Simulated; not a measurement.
The numbers below are computed, except where a source is named.
No4+, configuration [Rn] 5f12. Code: a radial shooting solver on a logarithmic mesh with Libxc functionals. Model: Dirac Kohn-Sham, PBE, spin-unpolarised, spherical densities, point nucleus; open shells are shared between the two j in proportion to 2j + 1.

Radial electron density D(r) = 4 pi r^2 rho(r):

r (bohr)  D(r) (e/bohr)
0.002119          91.62
0.002827          116.3
0.0038            141.4
0.005069          160.8
0.006815          169.7
0.00909           164.8
0.01222           151.5
0.0163            145.9
0.02191           162.8
0.02923           192.6
0.0393            200.5
0.05241           175.4
0.07047           169.2
0.09398           198.6
0.1264            180.0
0.1685            133.9
0.2266            149.0
0.3022            129.2
0.4063            67.32
0.5419            55.24
0.7286            45.94
0.9718            27.87
1.307             15.18
1.743             6.089
2.343             1.263
3.125            0.1205
4.201          0.003385

D(r) has 4 maxima, at r = 0.00709, 0.0360, 0.102, 0.245 bohr, and minima at 0.0155, 0.0630, 0.178 bohr, inside which lie 2.15, 10.70, 30.33 electrons.

Run time: the run behind this took 0.27 s of wall time on one thread (processor not recorded).
